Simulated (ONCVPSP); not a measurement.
## bromine ONCV: all-electron and pseudo phase curves

- Element: Br (Z = 35)
- Generator: ONCVPSP 4.0.1
- Type: optimised norm-conserving Vanderbilt (ONCV)
- Functional: PBE
- Relativity: scalar-relativistic
- Frozen core: [Ne]
- Valence charge: 25
- Reference configuration: 3s2 3p6 3d10 4s2 4p3 (charge +2)
- Partial waves: 3s+4s: rc 1.00 bohr, ncon 4, nbas 8, qcut 12.7 1/bohr, 2 projectors; 3p+4p: rc 1.05 bohr, ncon 4, nbas 8, qcut 11.3 1/bohr, 2 projectors; 3d: rc 0.75 bohr, ncon 4, nbas 8, qcut 18.8 1/bohr, 2 projectors, debl 0.9 Ha
- Local potential: polynomial inside 0.55 bohr (lpopt 5, dvloc0 0 Ha)
- Core correction: none

In the d channel the program set the typed energies aside and used -3.336, 0.250 Ha.

The phase is arctan(r·R′/R) of the radial function R(r), unwrapped; energies in Ha, scanned from -11 to 5 Ha. A pole is an energy at which the radial function vanishes at the test radius. The pseudo phase is shifted by a multiple of π to meet the all-electron one at the reference energy, and phase errors are pseudo minus all-electron; the curves can meet again beyond the range given. Levels narrower than the energy grid can be missing from the lists of poles.

Question: For each channel, where are the poles, and over which energies does the pseudopotential scatter like the atom?

Answer:

```csv
channel,radius (bohr),reference energy (Ha),"poles, all-electron","poles, pseudo",unbroken range about the reference energy with phases within 0.05 rad,phase error 1 Ha above the reference energy (rad)
s,1.01,-1.54,-8.93,-8.93,the whole range,-0.000
p,1.07,-1.04,-6.67,-6.67,the whole range,+0.000
d,0.76,-3.34,0.02,0.02,the whole range,-0.000
```

Phases in the d channel:

```tsv
E (Ha)	all-electron	pseudo
-10.96	1.030	1.030
-10.08	0.965	0.965
-9.20	0.875	0.875
-8.32	0.746	0.746
-7.44	0.548	0.548
-6.56	0.237	0.237
-5.68	-0.202	-0.202
-4.80	-0.656	-0.656
-3.92	-0.993	-0.993
-3.04	-1.211	-1.211
-2.16	-1.356	-1.356
-1.28	-1.459	-1.459
-0.40	-1.538	-1.538
0.48	-1.603	-1.603
1.36	-1.660	-1.660
2.24	-1.714	-1.714
3.12	-1.766	-1.766
4.00	-1.822	-1.822
4.88	-1.883	-1.883
```

Time and hardware: the ONCVPSP run behind this took 6.8 s on one thread (processor not recorded).
